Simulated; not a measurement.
Reactions of C2H8BNSi, SMILES `BN[SiH2]C=C`.

Isolated molecules relaxed with PBE0-D4/def2-TZVP; ΔE leaves out vibrations. CCSD(T)/CBS is the MP2 limit (def2-TZVPP, def2-QZVPP) plus CCSD(T) − MP2 in def2-TZVPP, frozen cores. This one scheme is used for every species. For Br outer-core shells are correlated without core-valence functions, which leaves a few kJ/mol of doubt a bond. Scalar relativity is left out up to krypton. Each species was taken in one conformer, which may not be the lowest.

```tsv
reaction	CCSD(T)/CBS(def2) (eV)
`BN[SiH2]C=C` + `[F][Al]([F])[Cl]` → `BN[SiH2]Cl` + `C=[CH][Al]([F])[F]`	?
`BN[SiH2]C=C` + `C=C[SiH2]Br` → `BN[SiH3]` + `C=C[SiH](Br)C=C`	?
`BN[SiH2]C=C` + `CN[SiH2]N` → `BN(C)[SiH2]N` + `C=C[SiH2]N`	-0.01
`BN[SiH2]C=C` + `OCc1ccccc1` → `C=COCc1ccccc1` + `BN[SiH3]`	0.66
`BN[SiH2]C=C` + `N=C=O` → `BN=C=O` + `C=C[SiH2]N`	0.34
`BN[SiH2]C=C` + `BO` → `C=C[SiH2]O` + `BNB`	?
`BN[SiH2]C=C` + `NCCO` → `BN[SiH2]CO` + `C=CCN`	0.37
`BN[SiH2]C=C` + `N[SiH3]` → `C=C[SiH2]N[SiH3]` + `BN`	-0.18
`BN[SiH2]C=C` + `S[SiH](Cl)Cl` → `C=C[SiH2]S[SiH](Cl)Cl` + `BN`	-0.30
`BN[SiH2]C=C` + `C[O][Al]([OH])[OH]` → `BN[SiH2]OC` + `C=[CH][Al]([OH])[OH]`	0.25
```

(1) Fill in the missing values. (Estimate.)

Largest T1 diagnostic: 0.018, for `N=C=O`.

Answers

(1) Computed: `BN[SiH2]C=C` + `[F][Al]([F])[Cl]` → `BN[SiH2]Cl` + `C=[CH][Al]([F])[F]`: +0.41 eV; `BN[SiH2]C=C` + `C=C[SiH2]Br` → `BN[SiH3]` + `C=C[SiH](Br)C=C`: -0.03 eV; `BN[SiH2]C=C` + `BO` → `C=C[SiH2]O` + `BNB`: -0.05 eV.

Wall-clock times of runs on species here (4 to 20 atoms): PBE0-D4/def2-TZVPP single point (28 runs), 0.6 to 7.5 s each on 2 to 6 threads, plus one NVIDIA H100 GPU for 4 of the runs; PBE0-D4/def2-TZVP vibrational analysis (22 runs), 9 s to 9 min each on 2 to 4 threads, plus one NVIDIA H100 GPU for 2 of the runs. They ran on various AMD EPYC, Arm Neoverse and Intel Xeon processors (where recorded). Some hosts and some GPUs were shared, so the times are rough. The program was a development build.
